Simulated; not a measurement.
Values are calculated unless marked as measured or tabulated.
Species: Mg IV. Configuration: [He] 2s2 2p5. Code: a radial shooting solver on a logarithmic mesh with Libxc functionals. Model: non-relativistic Kohn-Sham, r2SCAN, spin-polarised, spherical densities, point nucleus; open shells are filled with parallel spins first; meta-GGA in the generalised Kohn-Sham scheme.

Unscreened Slater integrals over Kohn-Sham orbitals (eV). They are taken over the spin-up orbitals.

F0(2p,2p): 39.271
F2(2p,2p): 18.054
F0(2p,2s): 37.829
G1(2p,2s): 22.708
F0(2p,1s): 55.336
G1(2p,1s): 7.2531
F0(2s,2s): 36.908
F0(2s,1s): 52.188
G0(2s,1s): 4.1883
F0(1s,1s): 195.71

Derived for the open shells (J is the average intra-shell exchange parameter used in DFT+U). 2p: J = F2/5 = 3.611 eV.

Run time: the run behind this took 0.12 s on one thread of Arm Neoverse N1. The host was shared, so the time is rough.
